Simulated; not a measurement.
Harmonic frequencies (cm⁻¹) at PBE0-D4/def2-TZVP from the program: 14, 36, 66, 127, 136, 192, 222, 351, 370, 475, 537, 635, 655, 676, 739, 823, 833, 877, 936, 1143, 1211, 1436, 1441, 2168, 2175, 2555, 2629, 3034, 3106, 3134.

Each molecule was computed in one conformer, which needn't be the lowest.

(1) Which molecule is it?
A. `CC[CH2][AlH2]`
B. `NC1(F)C=C[SiH2]1`
C. `NC[SiH](Cl)I`
D. `[BH2][Al]([CH3])[SiH2]F`

Results:

(1) D.

Wall-clock times of runs on species here: PBE0-D4/def2-TZVP vibrational analysis (4 runs), 93 s to 4 min each. They ran on 4 threads of various Arm Neoverse and Intel Xeon processors (where recorded). Some shared hosts; development build.
